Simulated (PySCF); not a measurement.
Species: C3H5FN2Si.
SMILES with atom numbers: `[F:1][c:2]1[cH:3][n:4][cH:5][n:6]1[SiH3:7]` (hydrogens: H8 on C3; H9 on C5; H10, H11, H12 on Si7)

Method used: TDDFT CAM-B3LYP/def2-SVPD, vertical, gas phase, core orbitals frozen in the response (PySCF 2.14.0, density-fitted response routines). Isolated species at its PBE0-D3(BJ)/def2-SVP geometry, gas phase.

Orbital energies (eV): HOMO-3 -12.05, HOMO-2 -9.78, HOMO-1 -9.45, HOMO -8.08, LUMO 0.75, LUMO+1 0.95, LUMO+2 1.32.

Computed singlets:

```json
{"state": "S1", "E (eV)": "6.05", "f": "0.0010"}
{"state": "S2", "E (eV)": "6.35", "f": "0.109"}
{"state": "S3", "E (eV)": "6.59", "f": "0.0034"}
{"state": "S4", "E (eV)": "6.75", "f": "0.0053"}
{"state": "S5", "E (eV)": "6.90", "f": "0.0015"}
{"state": "S6", "E (eV)": "6.92", "f": "0.031"}
{"state": "S7", "E (eV)": "7.32", "f": "0.014"}
{"state": "S8", "E (eV)": "7.49", "f": "0.0018"}
{"state": "S9", "E (eV)": "7.61", "f": "0.0000"}
{"state": "S10", "E (eV)": "7.73", "f": "0.055"}
```

**Question.** Which orbital pair leads each of S1, S2, S3 and S8, and how does its energy difference Δε compare with the excitation energy?

**Answer.** 

```json
{"state": "S1", "leading configuration": "HOMO→LUMO", "weight": "0.89", "Δε (eV)": "8.83", "E (eV)": "6.05", "E − Δε (eV)": "-2.77", "f": "0.0010", "other configurations": "–"}
{"state": "S2", "leading configuration": "HOMO→LUMO+2", "weight": "0.84", "Δε (eV)": "9.39", "E (eV)": "6.35", "E − Δε (eV)": "-3.04", "f": "0.109", "other configurations": "H→L+4 (11%)"}
{"state": "S3", "leading configuration": "HOMO-1→LUMO+2", "weight": "0.76", "Δε (eV)": "10.77", "E (eV)": "6.59", "E − Δε (eV)": "-4.18", "f": "0.0034", "other configurations": "H-1→L+4 (19%)"}
{"state": "S8", "leading configuration": "HOMO-2→LUMO", "weight": "0.89", "Δε (eV)": "10.53", "E (eV)": "7.49", "E − Δε (eV)": "-3.04", "f": "0.0018", "other configurations": "–"}
```

E − Δε runs from -4.18 to -2.77 eV. By orbital difference alone the order would be S1, S2, S8, S3.

H and L stand for HOMO and LUMO. The other states: S4 6.75 eV, f 0.0053, H→L+1 (55%), H→L+3 (21%), H→L+5 (10%); S5 6.90 eV, f 0.0015, H→L+3 (68%), H→L+1 (26%); S6 6.92 eV, f 0.031, H→L+4 (62%), H-2→L+2 (14%), H→L+2 (11%); S7 7.32 eV, f 0.014, H→L+5 (78%), H→L+1 (11%); S9 7.61 eV, f 0.0000, H→L+6 (83%); S10 7.73 eV, f 0.055, H-1→L (40%), H-2→L+2 (29%), H→L+4 (13%).

**Question.** Pair triplets and singlets of the same leading configuration (75% or more in both) and give the splittings.

**Answer.** 

| configuration | triplet | E(T) (eV) | singlet | E(S) (eV) | E(S) − E(T) (eV) |
| --- | --- | --- | --- | --- | --- |
| HOMO→LUMO+2 | T1 | 4.38 | S2 | 6.35 | +1.97 |
| HOMO→LUMO | T4 | 5.94 | S1 | 6.05 | +0.11 |

The 4 triplets are Tamm–Dancoff values, the singlets full response.

Summed over the main configurations (up to three a state, each over 8%) of all 10 singlets, the electron leaves HOMO with weight 6.23, HOMO-1 with weight 1.35 and HOMO-2 with weight 1.32.

The vertical ionisation energy (ΔSCF) is 8.91 eV, 1.18 eV above S10.

Time and hardware: the TDDFT CAM-B3LYP/def2-SVPD run behind this (12 atoms in its input) took 65 s of wall time on one thread of Arm Neoverse V2, with a peak memory of 1 GiB. The host was shared with other jobs, which can slow a run.
